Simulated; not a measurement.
Reactions of `B[As](C)[SiH3]`.

Isolated molecules relaxed with PBE0-D4/def2-TZVP; ΔE leaves out vibrations. CCSD(T)/CBS is the MP2 limit (def2-TZVPP, def2-QZVPP) plus CCSD(T) − MP2 in def2-TZVPP, frozen cores. This one scheme is used for every species. DFT in def2-TZVPP. For As outer-core shells are correlated without core-valence functions, which leaves a few kJ/mol of doubt a bond. Scalar relativity is left out up to krypton. One conformer a species, not always the lowest. Close contacts that the SMILES don't draw, and that count in the energies: H···B 1.36 Å in `B[As](C)[SiH3]`; B···O 1.72 Å in `BOC(B)O`.

```tsv
reaction	CCSD(T)/CBS(def2) (kJ/mol)
`B[As](C)[SiH3]` + `[SiH3][O][AlH][SiH3]` → `[BH2][Al]([SiH3])[O][SiH3]` + `C[AsH][SiH3]`	74
`B[As](C)[SiH3]` + `C=C([SiH3])S` → `BSC(=C)[SiH3]` + `C[AsH][SiH3]`	?
`B[As](C)[SiH3]` + `[CH3][AlH][OH]` → `B[O][AlH][CH3]` + `C[AsH][SiH3]`	-97
`B[As](C)[SiH3]` + `BO` → `BOB` + `C[AsH][SiH3]`	-64
`B[As](C)[SiH3]` + `BOCO` → `BOC(B)O` + `C[AsH][SiH3]`	73
`B[As](C)[SiH3]` + `NCS` → `BNCS` + `C[AsH][SiH3]`	?
```

Fill in the missing values. (Best estimate.)

Computed: `B[As](C)[SiH3]` + `C=C([SiH3])S` → `BSC(=C)[SiH3]` + `C[AsH][SiH3]`: -63.9 kJ/mol; `B[As](C)[SiH3]` + `NCS` → `BNCS` + `C[AsH][SiH3]`: -113.7 kJ/mol.

Largest T1 diagnostic: 0.014, for `BSC(=C)[SiH3]`.

Wall times of runs on species here (5 to 13 atoms): PBE0-D4/def2-TZVPP single point (14 runs), 0.65 to 5.5 s each; PBE0-D4/def2-TZVP vibrational analysis (10 runs), 13 s to 2.9 min each. They ran on 2 to 4 threads of various Arm Neoverse and Intel Xeon processors (where recorded). Some hosts were shared, and the program was a development build.
